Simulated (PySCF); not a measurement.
Compound: C7HF3N (doublet state).
Numbering: `[N:1]#[C:2][C:3]#[C:4][C:5]#[C:6][CH:7][C:8]([F:9])([F:10])[F:11]` (hydrogens: H12 on C7)

Geometry (GFN2-xTB, Å), atoms numbered from 1 in this order:
```
atom  x, y, z in Å
N1    -5.6567    1.1186    0.1618
C2    -4.5439    0.8122    0.1376
C3    -3.2475    0.4533    0.1077
C4    -2.0630    0.1170    0.0809
C5    -0.7946   -0.2369    0.0503
C6     0.3949   -0.5977    0.0149
C7     1.6780   -0.9481   -0.0190
C8     2.7723    0.0651   -0.1095
F9     2.3710    1.3075    0.1792
F10    3.7851   -0.2258    0.7232
F11    3.3103    0.1131   -1.3458
H12    1.9952   -1.9790   -0.0072
```

The hyperfine couplings belong to this conformer and change with its torsions.

Computed with UKS B3LYP, pcH-1 on C F H N, non-relativistic, mean-field spin-orbit, GIAO (PySCF 2.14.0). Geometry: GFN2-xTB; no solvent, vibrations or thermal averaging. Couplings are sensitive to structure, and on GFN2-xTB geometries they can be far from those on DFT ones. Stability of the SCF solution: not tested. ⟨S²⟩ is 0.794 where a pure state has 0.75.

**Question.** Break the g tensor into its mass correction, gauge correction and orbital-Zeeman/spin–orbit terms.

**Answer.** 
```csv
Δg (ppm),1,2,3
relativistic mass correction,-172,-172,-172
gauge correction,2,49,37
orbital Zeeman/spin–orbit,133,719,1210
total,-37,597,1075
```

So g = 2.00228, 2.00292, 2.00339 and g_iso = 2.00286; the tensor is rhombic: the two nearest values differ by 43 % of g3 − g1. Axes: g2 points within 2° of the C7–H12 bond.

**Question.** At 9.644 GHz, how far is the centre of the isotropic spectrum from where a free electron (g = 2.002319) resonates?

**Answer.** B = hν/(g μB) with μB/h = 13.99624 MHz/mT gives 344.12 mT for the free electron and 344.03 mT at g_iso, 0.09 mT lower.

**Question.** What effective moment and Curie constant follow for a powder?

**Answer.** With the mean of g² = 4.0115 and S(S+1) = 0.75: μ_eff = √(⟨g²⟩S(S+1)) = 1.735 μB and χT = 0.12505·⟨g²⟩·S(S+1) = 0.376 cm³ K/mol (cgs; spin-Hamiltonian part alone).

**Question.** Average each term over the three axes. Which is largest in size?

**Answer.** The orbital-Zeeman/spin–orbit term 687, the mass correction -172 and the gauge correction 29 ppm, for a total of 545 ppm. The orbital-Zeeman/spin–orbit term is the largest in size. The mass correction is the same along every axis, so the anisotropy comes from the other two: their spans along these axes are 47 (gauge) and 1077 ppm (orbital Zeeman/spin–orbit).

**Question.** In a frozen sample, at which fields do the three g values resonate at 9.5, 34, 94 and 263 GHz (hyperfine left aside), and which band first spreads them over more than twice a line width of 0.3 mT?

**Answer.** 
```json
{"band": "X", "GHz": "9.5", "B(g3) mT": "338.80", "B(g2) mT": "338.88", "B(g1) mT": "338.99", "spread mT": "0.19"}
{"band": "Q", "GHz": "34.0", "B(g3) mT": "1212.55", "B(g2) mT": "1212.84", "B(g1) mT": "1213.23", "spread mT": "0.67"}
{"band": "W", "GHz": "94.0", "B(g3) mT": "3352.35", "B(g2) mT": "3353.15", "B(g1) mT": "3354.22", "spread mT": "1.86"}
{"band": "J", "GHz": "263.0", "B(g3) mT": "9379.46", "B(g2) mT": "9381.70", "B(g1) mT": "9384.67", "spread mT": "5.21"}
```

The spread grows in proportion to the frequency. Q band is the first where it exceeds 0.6 mT.

The largest Mulliken spin populations are on C7 (+0.57), C5 (+0.48), C3 (+0.39) and C6 (-0.27). Four atoms exceed +0.15. The positive populations add up to 1.66 and the negative ones to -0.66, together 2S = 1. The angles at C7 add up to 360.0°, so it is planar.

The HOMO–LUMO gaps are 4.08 eV among the α and 3.35 eV among the β orbitals.

Hardware: Arm Neoverse V1, one thread, shared host. Cost: 1.7 min wall (grids of density and orbitals included), 0.96 GiB resident at most.
